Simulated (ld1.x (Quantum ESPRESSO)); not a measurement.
# cerium (Ce) PAW: all-electron and pseudo phase curves

```json
{
 "Element": "Ce (Z = 58)",
 "Generator": "ld1.x (Quantum ESPRESSO) 7.5",
 "Type": "PAW",
 "Functional": "PBE",
 "Relativity": "scalar-relativistic",
 "Frozen core": "[Kr] 4d10",
 "Valence charge": "12",
 "Reference configuration": "4f1 5s2 5p6 5d1.5 6s1.5 6p0",
 "Partial waves": "5s (bound): rcut 1.95, rcutus 2.05 bohr; 6s (bound): rcut 1.95, rcutus 2.05 bohr; 5p (bound): rcut 2.65, rcutus 3.45 bohr; 6p (bound, empty): rcut 2.65, rcutus 3.45 bohr; 5d (bound): rcut 1.80, rcutus 2.45 bohr; 5d channel at 0.2 Ry: rcut 1.80, rcutus 2.45 bohr; 4f (bound): rcut 1.30, rcutus 1.55 bohr; 4f channel at 0.05 Ry: rcut 1.30, rcutus 1.55 bohr",
 "Local potential": "all-electron potential smoothed inside 1.35 bohr (lloc = -1)",
 "Core correction": "Bessel-smoothed model core inside 1.25 bohr",
 "Augmentation charge": "BG, radius 1.15 bohr"
}
```

The phase is arctan(r·u′/u) with u = r·R(r), unwrapped; energies in Ry, scanned from -5 to 5 Ry. A pole is an energy at which the radial function vanishes at the test radius. The pseudo phase is shifted by a multiple of π to meet the all-electron one at the reference energy, and phase errors are pseudo minus all-electron; the curves can meet again beyond the range given. Levels narrower than the energy grid can be missing from the lists of poles.

Q: For each channel, where are the poles, and over which energies does the pseudopotential scatter like the atom?

A:

```json
{"channel": "s", "radius (bohr)": "3.75", "reference energy (Ry)": "-0.25", "poles, all-electron": "-2.91, 1.05", "poles, pseudo": "-2.91, 1.05", "unbroken range about the reference energy with phases within 0.05 rad": "below 3.0", "phase error 1 Ry above the reference energy (rad)": "-0.000"}
{"channel": "p", "radius (bohr)": "3.75", "reference energy (Ry)": "-0.09", "poles, all-electron": "-1.61, 1.87", "poles, pseudo": "-1.60, -0.34, 0.38", "unbroken range about the reference energy with phases within 0.05 rad": "-0.2 to 0.0", "phase error 1 Ry above the reference energy (rad)": "-0.586"}
{"channel": "d", "radius (bohr)": "3.75", "reference energy (Ry)": "-0.19", "poles, all-electron": "0.15, 3.40", "poles, pseudo": "0.15, 3.33", "unbroken range about the reference energy with phases within 0.05 rad": "below 4.4", "phase error 1 Ry above the reference energy (rad)": "-0.000"}
{"channel": "f", "radius (bohr)": "3.75", "reference energy (Ry)": "-0.33", "poles, all-electron": "-0.32, 2.07", "poles, pseudo": "-0.32, 2.07", "unbroken range about the reference energy with phases within 0.05 rad": "the whole range", "phase error 1 Ry above the reference energy (rad)": "-0.000"}
```

Note: ghost state, extra bound levels that the all-electron valence spectrum of the same l lacks: s at -95.8 eV (p not tested). A true bound ghost makes a file unfit for plane-wave use. Its overlap operator is not positive definite in a basis up to 400 Ry (lowest eigenvalue p -0.90), so the file is unfit for use: the generalised eigenproblem breaks down once the basis is large enough, and its test numbers describe a broken file.

Phases in the d channel:

```csv
E (Ry),all-electron,pseudo
-5.00,1.450,1.450
-4.48,1.443,1.443
-3.96,1.434,1.434
-3.44,1.424,1.424
-2.92,1.411,1.411
-2.40,1.392,1.392
-1.88,1.366,1.366
-1.36,1.322,1.322
-0.84,1.219,1.219
-0.32,0.270,0.270
0.20,-1.604,-1.604
0.72,-1.821,-1.821
1.24,-2.238,-2.240
1.76,-4.009,-4.019
2.28,-4.506,-4.511
2.80,-4.636,-4.641
3.32,-4.704,-4.712
3.84,-4.756,-4.771
4.36,-4.812,-4.854
4.88,-4.901,-5.132
```

The calculation behind this took 2.7 s of wall time on one thread (processor not recorded).
